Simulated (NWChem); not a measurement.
|  | SMILES | formula | geometry optimised at |
|---|---|---|---|
| A | [Pb]([Cl])[NH2] | PbNH2Cl, singlet | PBE0/def2-SVP |
| B | [Si@@H]1(N)OCC1 | C2H7NOSi | B3LYP/6-31G* (spherical d) |
| C | [SH][ZrH2][SH] | ZrH4S2 | PBE-D3(BJ)/def2-SVP |
| D | [SiH3]CB(O)O | CH7BO2Si | PBE-D3(BJ)/def2-SVP |

### Question
Rank by dipole moment, lowest first, as NWChem gives it at PBE/def2-SVP; def2 core potentials past Kr. Flexible species stand in one conformer each, which need not be the lowest.

### Answer
C (1.28 D), B (1.75 D), D (2.42 D), A (3.68 D)
